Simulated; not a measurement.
All-electron atom: Pu60+ in [Ar] 3d10 4s2 4p4.

Method: scalar-relativistic Kohn-Sham, LDA (Slater exchange, VWN5 correlation), spin-polarised, spherical densities, finite nucleus; open shells are filled with parallel spins first (spin-orbit coupling, left out, can overturn this in heavy ions); Fermi nuclear charge, rms radius 5.8948 fm; computed with a radial shooting solver on a logarithmic mesh with Libxc functionals.

Energy parts (eV):
| part | energy |
|---|---|
| total | -722544.76 |
| kinetic | 870023.75 |
| electron-nucleus | -1704771.43 |
| Hartree | 121241.02 |
| exchange-correlation | -9038.10 |

Orbitals (lengths in bohr, moments of r in powers of bohr; r(90%) holds 90 % of the orbital's charge):
| orbital | occ. | eigenvalue (eV) | <r> | r(90%) |
|---|---|---|---|---|
| 1s up | 1 | -125669.0 | 0.01323 | 0.0246 |
| 1s down | 1 | -125665.7 | 0.01323 | 0.0246 |
| 2s up | 1 | -26569.40 | 0.05545 | 0.0867 |
| 2s down | 1 | -26567.36 | 0.05545 | 0.0867 |
| 2p up | 3 | -22555.59 | 0.05191 | 0.0849 |
| 2p down | 3 | -22552.90 | 0.05191 | 0.0849 |
| 3s up | 1 | -9241.482 | 0.1412 | 0.207 |
| 3s down | 1 | -9238.593 | 0.1412 | 0.207 |
| 3p up | 3 | -8120.377 | 0.1449 | 0.216 |
| 3p down | 3 | -8117.166 | 0.1449 | 0.216 |
| 3d up | 5 | -7214.419 | 0.1312 | 0.202 |
| 3d down | 5 | -7211.501 | 0.1312 | 0.202 |
| 4s up | 1 | -4477.099 | 0.2801 | 0.396 |
| 4s down | 1 | -4466.232 | 0.2801 | 0.396 |
| 4p up | 3 | -4058.184 | 0.2929 | 0.418 |
| 4p down | 1 | -4047.258 | 0.2930 | 0.418 |
| 4d up | 0 | -3697.575 | 0.2889 | 0.420 |
| 4d down | 0 | -3687.138 | 0.2889 | 0.420 |
| 5s up | 0 | -2630.055 | 0.4697 | 0.651 |
| 5s down | 0 | -2624.624 | 0.4704 | 0.652 |

The highest occupied level is 4p down at -4047.3 eV. The spin density at the nucleus is -135.9 e/bohr^3 (1s -105.8, 2s 26.2, 3s -7.7, 4s -48.5). For comparison, the ionisation energy in NIST's Atomic Spectra Database is 3993 eV (theoretical). In exact Kohn-Sham theory the highest level is minus the ionisation energy; the functional's error, spin-orbit coupling or QED terms that a run lacks, the filling of open shells and the uncertainty of a tabulated value can all part the two. Summed over all electrons, <r^2> = 0.9849 bohr^2, which gives a Langevin (diamagnetic) susceptibility term of -0.78 x 10^-6 cm^3/mol.

Time and hardware: the run behind this needed 0.18 s on one thread (processor not recorded).
